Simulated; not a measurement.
`C[Si@H](N)[Si@@H](N)F` + `CO[SiH2]N` → `CO[Si@@H](N)[Si@H](N)F` + `C[SiH2]N`  (formal exchange of groups at the Si–Si bond)

Gas-phase electronic energies from the program, PBE0-D4/def2-TZVP geometries. CBS: MP2 limit from def2 TZ/QZ plus the TZ coupled-cluster correction, frozen cores. This one scheme is used for every species. Functionals use def2-TZVPP. B3LYP here is the variant with VWN-RPA as its local correlation; programs differ in this. One conformer a species, not always the lowest.

| level | ΔE (kJ/mol) | difference from CCSD(T)/CBS |
| --- | --- | --- |
| r2SCAN-D4 | 2.0 | -1.0 |
| ωB97X-V | 2.0 | -1.0 |
| B2PLYP | 3.4 | 0.4 |
| PBE0 | 3.6 | 0.6 |
| B3LYP | 3.2 | 0.2 |
| HF/def2-TZVPP | 4.7 | 1.7 |
| MP2/def2-TZVPP | 4.3 | 1.3 |
| HF/def2-QZVPP | 4.7 | 1.7 |
| SCS-MP2/def2-QZVPP | 3.9 | 0.9 |
| HF/CBS(def2) | 4.7 | 1.7 |
| CCSD(T)/CBS | 3.0 | 0 |

Largest T1 diagnostic among the species: 0.012.

CCSD(T)/CBS has its own doubt, a few kJ/mol and more with outer-core shells, so smaller differences from it don't rank the levels.

Wall times of runs on species here: PBE0-D4/def2-TZVP vibrational analysis (2 runs), 96 s to 3.7 min each. They ran on 2 to 3 threads (processor not recorded), plus one NVIDIA H100 GPU for one of the runs. Some shared GPUs; development build.
